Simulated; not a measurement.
Input (r2SCANh/def2-TZVPD):

Input:
```yaml
crystal:
  periodic: [false, false, false]
  atoms:
    - {symbol: C, position_ang: [1.28265222, 0.82069459, -1.03248545]}
    - {symbol: Si, position_ang: [0.09716753, 0.03097980, -0.01004530]}
    - {symbol: O, position_ang: [-0.52370021, -1.35853633, -0.76341747]}
    - {symbol: O, position_ang: [-1.19796084, 1.07384487, 0.33558424]}
    - {symbol: O, position_ang: [0.40245126, -0.58049345, 1.53493315]}
    - {symbol: H, position_ang: [1.61588884, 1.82973172, -0.79306542]}
    - {symbol: H, position_ang: [2.05624026, 0.22810124, -1.51916842]}
    - {symbol: H, position_ang: [-0.49802104, -1.18730411, -1.71007525]}
    - {symbol: H, position_ang: [-1.28706691, 1.65594518, -0.42556368]}
    - {symbol: H, position_ang: [-0.38962176, -0.96287927, 1.92662024]}
basis:
  gaussian:
    orbitals: def2-TZVPD
hamiltonian:
  xc: {name: r2SCANh}
total_charge: -1
output: {forces: true}
```

End of the output:

```
mean field -15140.13210311 eV, -556.3895924392 hartree, gradient 2.7e-5 eV, S^2 0.000000; 0 other end points of the search recorded, 0 dependent functions left out
the calculation of the forces begins
reference -15140.13212194 eV, -556.3895931312 hartree; 25, 25 occupied and 220, 220 virtual orbitals, 1256 factors
Total energy: -15140.13212194 eV, -556.3895931312 hartree
Atom 0 at     1.282652     0.820695    -1.032485 Å, force     0.001647    -0.023247     0.053270 eV/Å
Atom 1 at     0.097168     0.030980    -0.010045 Å, force    -0.234598    -0.090249     0.058024 eV/Å
Atom 2 at    -0.523700    -1.358536    -0.763417 Å, force     0.087240     0.195779     0.033743 eV/Å
Atom 3 at    -1.197961     1.073845     0.335584 Å, force     0.167654    -0.095851    -0.098366 eV/Å
Atom 4 at     0.402451    -0.580493     1.534933 Å, force    -0.123600     0.037949    -0.157853 eV/Å
Atom 5 at     1.615889     1.829732    -0.793065 Å, force    -0.001427    -0.008543    -0.005149 eV/Å
Atom 6 at     2.056240     0.228101    -1.519168 Å, force    -0.005416     0.007348     0.002002 eV/Å
Atom 7 at    -0.498021    -1.187304    -1.710075 Å, force     0.001056    -0.012484     0.106377 eV/Å
Atom 8 at    -1.287067     1.655945    -0.425564 Å, force     0.016170    -0.067374     0.081561 eV/Å
Atom 9 at    -0.389622    -0.962879     1.926620 Å, force     0.091275     0.056672    -0.073610 eV/Å
Dipole moment:    -0.549246    -0.218120     0.154327 e Å
```

It need not be the lowest isomer of its formula. Whether it binds its extra electron was not tested at this geometry.
